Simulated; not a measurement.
Isomers of C2H2BF, relaxed with PBE0-D4/def2-TZVP; electronic energies, one conformer each and not always the lowest. Functionals use def2-TZVPP; CBS adds triple-zeta CCSD(T) − MP2 to the MP2 limit of def2-TZVPP and def2-QZVPP.

Q: Order them by energy at frozen-core CCSD(T)/CBS, lowest first. (An estimate is asked.)
A. `C#CBF`
B. `BC#CF`
C. `FC1=CB1`

A: A (0.0 kcal/mol), C (43.9 kcal/mol), B (66.3 kcal/mol).

Q: How do B2PLYP, ωB97M-V, PBE-D4, r2SCAN-D4 place them (kcal/mol, against `C#CBF`)? (An estimate is asked.)

A: the program gave:
```csv
isomer,B2PLYP,ωB97M-V,PBE-D4,r2SCAN-D4
`BC#CF`,64.8,63.9,59.5,62.4
`FC1=CB1`,43.8,38.8,34.7,37.2
```

Wall-clock times of runs on species here: PBE0-D4/def2-TZVP vibrational analysis (3 runs), 20 to 44 s each. They ran on 2 threads of AMD EPYC 9R45 or Arm Neoverse V1 (where recorded). Some shared hosts; development build.
